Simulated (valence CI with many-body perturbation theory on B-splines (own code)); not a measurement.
Energy levels of Lv CII

Computed by configuration interaction combined with many-body perturbation theory (CI+MBPT): five valence electrons over a frozen Dirac-Fock core [Ne], a basis of 11 s, 11 p, 10 d, 8 f, 5 g, 2 h functions for each j, with the one-electron correlation potential Σ1, the two-electron term Σ2, the three-electron term Σ3, Breit, model QED; selected CI, second order for the rest, scaled by the run's own slope (own B-spline code, finite nucleus).

No measured spectrum was set against this ion. As an estimate, large intervals hold to a few tenths of a per cent, small ones and those within an open d or f shell to about a per cent. Among the levels kept, up to 4100 cm⁻¹ of a level comes from second order outside the variational space, and about a tenth of that is noise between levels of different J, which matters for small intervals. The start configuration was taken from a lighter ion of the sequence.

Levels 91 to 135 of 195, with energies above the lowest level, (3s^2 3p1/2^2 3p3/2) J=3/2. "Leading %" is the weight of the configuration and term that name the level; weights of strongly mixed levels are sums over their largest components and can fall short, so below about 35 % the name and the second component can differ from the true leading terms, or belong to a minority configuration. In the jj column 3d3/2^4 stands for four electrons in 3d with j = 3/2.

```
No.  Configuration  Term    J  E (× 10³ cm⁻¹)  Leading %   Second component      g                     Leading jj
 91            3p⁵   ²P°  3/2           65043         39    9 % 3s3p³3d ²D°  1.203  3s 3p1/2 3p3/2^2 3d3/2 (56 %)
 92        3s3p³3d   ⁴F°  3/2           65169         40       12 % 3p⁵ ²P°  0.849  3s 3p1/2 3p3/2^2 3d3/2 (82 %)
 93        3s3p³3d   ²F°  7/2           65296         31   15 % 3s3p³3d ⁴F°  1.110  3s 3p1/2 3p3/2^2 3d3/2 (86 %)
 94        3s3p³3d   ⁴D°  1/2           65335         49  12 % 3s²3p3d² ⁴D°  0.479  3s 3p1/2 3p3/2^2 3d3/2 (82 %)
 95        3s3p³3d   ⁴D°  5/2           65348         22   15 % 3s3p³3d ⁴P°  1.195  3s 3p1/2 3p3/2^2 3d3/2 (96 %)
 96        3s3p³3d   ⁴F°  3/2           65471         34   16 % 3s3p³3d ²D°  0.820  3s 3p1/2 3p3/2^2 3d3/2 (94 %)
 97        3s3p³3d   ²G°  7/2           65505         51   15 % 3s3p³3d ⁴D°  1.069  3s 3p1/2 3p3/2^2 3d3/2 (98 %)
 98        3s3p³3d   ²F°  5/2           65523         32   14 % 3s3p³3d ²D°  1.018  3s 3p1/2 3p3/2^2 3d3/2 (99 %)
 99        3s3p³3d   ⁴P°  3/2           65541         31   17 % 3s3p³3d ⁴S°  1.425  3s 3p1/2 3p3/2^2 3d3/2 (88 %)
100        3s3p³3d   ²F°  5/2           65555         30   22 % 3s3p³3d ²D°  1.036  3s 3p1/2 3p3/2^2 3d3/2 (96 %)
101        3s3p³3d   ²D°  5/2           65825         13   12 % 3s3p³3d ²F°  1.006  3s 3p1/2 3p3/2^2 3d3/2 (70 %)
102        3s3p³3d   ²P°  3/2           65887         16   12 % 3s3p³3d ⁴D°  1.180  3s 3p1/2 3p3/2^2 3d3/2 (77 %)
103        3s3p³3d   ⁴D°  1/2           65923         51   36 % 3s3p³3d ²P°  0.375  3s 3p1/2 3p3/2^2 3d3/2 (94 %)
104            3p⁵   ²P°  3/2           65966         18  11 % 3s²3p3d² ⁴D°  1.046  3s 3p1/2 3p3/2^2 3d3/2 (43 %)
105        3s3p³3d   ²P°  1/2           66005         31   18 % 3s3p³3d ²S°  1.210  3s 3p1/2 3p3/2^2 3d3/2 (86 %)
106       3s²3p3d²   ²G°  7/2           66355         31  24 % 3s²3p3d² ²F°  1.000      3s^2 3p3/2 3d3/2^2 (85 %)
107       3s²3p3d²   ⁴F°  5/2           66516         19  12 % 3s²3p3d² ²D°  0.980      3s^2 3p3/2 3d3/2^2 (61 %)
108       3s²3p3d²   ⁴D°  1/2           66557         42  16 % 3s²3p3d² ²P°  0.434      3s^2 3p3/2 3d3/2^2 (61 %)
109       3s²3p3d²   ⁴D°  3/2           66619         15  14 % 3s²3p3d² ⁴F°  1.009      3s^2 3p3/2 3d3/2^2 (57 %)
110       3s²3p3d²   ²P°  3/2           66859         24  11 % 3s²3p3d² ⁴P°  1.261      3s^2 3p3/2 3d3/2^2 (66 %)
111       3s²3p²4d    ²D  5/2           66860         38   17 % 3s²3p²4d ²F  1.182     3s^2 3p1/2^2 4d5/2 (100 %)
112       3s²3p²3d    ²F  7/2           67452         50   39 % 3s²3p²3d ⁴D  1.219      3s^2 3p3/2^2 3d5/2 (99 %)
113       3s²3p²3d    ⁴F  9/2           67463         66   34 % 3s²3p²3d ²G  1.223      3s^2 3p3/2^2 3d5/2 (99 %)
114       3s²3p²3d    ²P  1/2           67638         64   21 % 3s²3p²3d ²S  1.028      3s^2 3p3/2^2 3d5/2 (99 %)
115       3s²3p²4f   ²F°  5/2           67765         43  29 % 3s²3p²4f ⁴G°  0.838     3s^2 3p1/2^2 4f5/2 (100 %)
116       3s3p²3d²    ⁶F  3/2           67778         15   11 % 3s3p²3d² ⁶G  0.913  3s 3p1/2 3p3/2 3d3/2^2 (72 %)
117       3s²3p²3d    ²D  5/2           67903         72   18 % 3s²3p²3d ⁴D  1.178      3s^2 3p3/2^2 3d5/2 (99 %)
118       3s3p²3d²    ⁶F  1/2           67929         46   28 % 3s3p²3d² ⁴D  0.024  3s 3p1/2 3p3/2 3d3/2^2 (91 %)
119       3s3p²3d²    ⁶G  5/2           67969         21   11 % 3s3p²3d² ⁴F  0.987  3s 3p1/2 3p3/2 3d3/2^2 (86 %)
120       3s²3p²3d    ²P  3/2           68024         46   24 % 3s²3p²3d ²D  1.183      3s^2 3p3/2^2 3d5/2 (99 %)
121       3s²3p²3d    ²D  5/2           68088         51   24 % 3s²3p²3d ⁴P  1.187      3s^2 3p3/2^2 3d5/2 (98 %)
122       3s3p²3d²    ⁴G  7/2           68154         22   18 % 3s3p²3d² ⁶G  1.000  3s 3p1/2 3p3/2 3d3/2^2 (97 %)
123          3p⁴3d    ⁴D  3/2           68253         14   11 % 3s3p²3d² ⁶F  1.031  3s 3p1/2 3p3/2 3d3/2^2 (54 %)
124          3p⁴3d    ²F  7/2           68273         24      21 % 3p⁴3d ²G  1.061   3p1/2^2 3p3/2^2 3d3/2 (70 %)
125          3p⁴3d    ⁴P  1/2           68320         36      14 % 3p⁴3d ²P  1.540   3p1/2^2 3p3/2^2 3d3/2 (68 %)
126       3s3p²3d²    ²G  9/2           68341         27   20 % 3s3p²3d² ²H  1.065  3s 3p1/2 3p3/2 3d3/2^2 (99 %)
127          3p⁴3d    ⁴D  5/2           68391         21      18 % 3p⁴3d ²F  1.049   3p1/2^2 3p3/2^2 3d3/2 (70 %)
128          3p⁴3d    ²D  3/2           68512         30   12 % 3s3p²3d² ⁴F  0.836  3s 3p1/2 3p3/2 3d3/2^2 (50 %)
129       3s²3p²4f   ²F°  7/2           68713         38  17 % 3s²3p²4f ⁴F°  1.125     3s^2 3p1/2^2 4f7/2 (100 %)
130       3s3p²3d²    ⁴G  5/2           68725         32   21 % 3s3p²3d² ²F  0.877  3s 3p1/2 3p3/2 3d3/2^2 (96 %)
131       3s3p²3d²    ⁴F  3/2           68736         14   10 % 3s3p²3d² ⁴P  0.999  3s 3p1/2 3p3/2 3d3/2^2 (83 %)
132       3s3p²3d²    ²G  7/2           68788         28   24 % 3s3p²3d² ⁴H  0.921  3s 3p1/2 3p3/2 3d3/2^2 (93 %)
133       3s3p²3d²    ⁴P  3/2           68845         16      15 % 3p⁴3d ²D  1.283  3s 3p1/2 3p3/2 3d3/2^2 (64 %)
134       3s3p²3d²    ⁴D  5/2           68896         18   10 % 3s3p²3d² ⁶D  1.181  3s 3p1/2 3p3/2 3d3/2^2 (99 %)
135       3s3p²3d²    ⁴D  3/2           68926         25   15 % 3s3p²3d² ⁶D  1.187  3s 3p1/2 3p3/2 3d3/2^2 (95 %)
```

The run behind this took 2.7 min on one thread of Arm Neoverse V2. The host was shared, so the time is rough.
